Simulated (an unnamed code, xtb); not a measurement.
# C4H5B: 14 structures ranked

14 gas-phase structures of C4H5B, found in a search over its isomers (lower ones may exist). Each was relaxed with GFN2-xTB; where two conformers were screened, the lower at r2SCAN-D4/def2-SVP is listed:

A. a singlet given by its coordinates
B. `B1=CC=CC1`, a singlet
C. `BC=C=C=C`, a singlet
D. `B/C=C/C#C`, a singlet
E. `B/C=C\C#C`, a singlet
F. a singlet given by its coordinates
G. `C#CBC=C`, a singlet
H. `C=CC1=CB1`, a singlet
I. `B1C=CC=C1`, a singlet
J. `B=C=C=CC`, a singlet
K. `B1=CCC=C1`, a singlet
L. `BC(=C)C#C`, a singlet
M. `BC#CC=C`, a singlet
N. `C=C1BC=C1`, a singlet

A (Å):

```xyz
10

C    -1.6151    0.1407   -0.6874
C    -0.3615   -0.2940   -0.1013
C    -0.1473    1.0392    0.4308
C    -1.4029    1.4744   -0.1553
B    -1.5054    0.2598    0.9612
H    -2.0596   -0.0401    1.9241
H    -2.3458   -0.3096   -1.3266
H     0.2133   -1.1963   -0.1301
H     0.6531    1.5261    0.9474
H    -1.9070    2.4135   -0.2473
```

Close contacts (Å): C1–C2 1.45, C1–C4 1.45, C1–B5 1.66, C2–C3 1.45, C2–B5 1.66, C3–C4 1.45, C3–B5 1.65, C4–B5 1.65, C1–H7 1.07, C2–H8 1.07, C3–H9 1.07, C4–H10 1.07, B5–H6 1.15.

F (Å):

```csv
atom,x (Å),y (Å),z (Å)
C,-0.3816,-2.1268,-2.2463
C,-1.2087,-1.1892,-1.8483
C,-2.5349,-0.6222,-2.0148
C,-1.3675,-0.0270,-0.9928
B,-2.7951,-0.2493,-0.5838
H,-0.6784,-2.8695,-2.9664
H,0.6106,-2.2111,-1.8379
H,-2.9093,-0.2802,-2.9662
H,-3.6062,0.0041,0.1953
H,-0.7228,0.8350,-1.0523
```

Close contacts (Å): C1–C2 1.31, C2–C3 1.45, C2–C4 1.45, C3–C4 1.66, C3–B5 1.50, C4–B5 1.50, C1–H6 1.08, C1–H7 1.08, C3–H8 1.08, C4–H10 1.08, B5–H9 1.15.

**Question.** Make a reasoned guess at their ranking by r2SCAN-D4/def2-SVP single-point energy.

**Answer.** Calculated order at r2SCAN-D4/def2-SVP: I (0.0), H (6.7), A (7.9), N (11.5), G (16.5), M (19.8), F (21.6), K (26.8), B (28.6), C (29.5), D (29.6), J (31.1), E (31.4), L (32.9) kcal/mol. Less than 1 kcal/mol parts B and C; C and D; J and E, so the order within those pairs means little.

Energies above the lowest of each column, in kcal/mol; the last columns are at BLYP-D3(BJ)/def2-SVP geometries and were run for some of them only (a dash: not run or not comparable):

| structure | GFN2-xTB | HF/STO-3G | r2SCAN-D4/def2-SVP | BLYP-D3(BJ)/def2-SVP | CCSD(T)/def2-SVP + ΔMP2/def2-TZVPP |
| --- | --- | --- | --- | --- | --- |
| I | 0.0 | 0.0 | 0.0 | 0.0 | 0.0 |
| H | 14.6 | 18.2 | 6.7 | 7.7 | 12.8 |
| A | 4.9 | 31.0 | 7.9 | 19.2 | – |
| N | 12.7 | 24.5 | 11.5 | 11.6 | – |
| G | 19.6 | 26.5 | 16.5 | 10.8 | 13.7 |
| M | 7.4 | 29.6 | 19.8 | 13.9 | – |
| F | 15.5 | 41.4 | 21.6 | – | – |
| K | 21.1 | 46.9 | 26.8 | – | – |
| B | 20.6 | 48.3 | 28.6 | – | – |
| C | 18.5 | 54.0 | 29.5 | – | – |
| D | 15.0 | 39.4 | 29.6 | – | – |
| J | 21.3 | 63.4 | 31.1 | – | – |
| E | 16.1 | 40.6 | 31.4 | – | – |
| L | 17.5 | 40.4 | 32.9 | – | – |

Every level run on I puts it lowest or level with the lowest. Flexible structures stand in one conformer each, not always the lowest. Frequencies (BLYP-D3(BJ)/def2-SVP) were run for G, H, I alone. The ΔMP2 step shifts differences by up to 3.3 kcal/mol, which makes them less sure. ΔMP2 is the change of the MP2 energy from the smaller to the larger basis.

Over these structures GFN2-xTB departs from r2SCAN-D4/def2-SVP by 6.0 kcal/mol on average once a common shift is removed. The r2SCAN-D4/def2-SVP energy: about 2.5 s on a shared host (unnamed code).

Hardware for the timed runs behind this: 2 threads of Intel Xeon at 2.5 GHz (Skylake/Cascade Lake). The machines were shared, and the unnamed code was a development build.
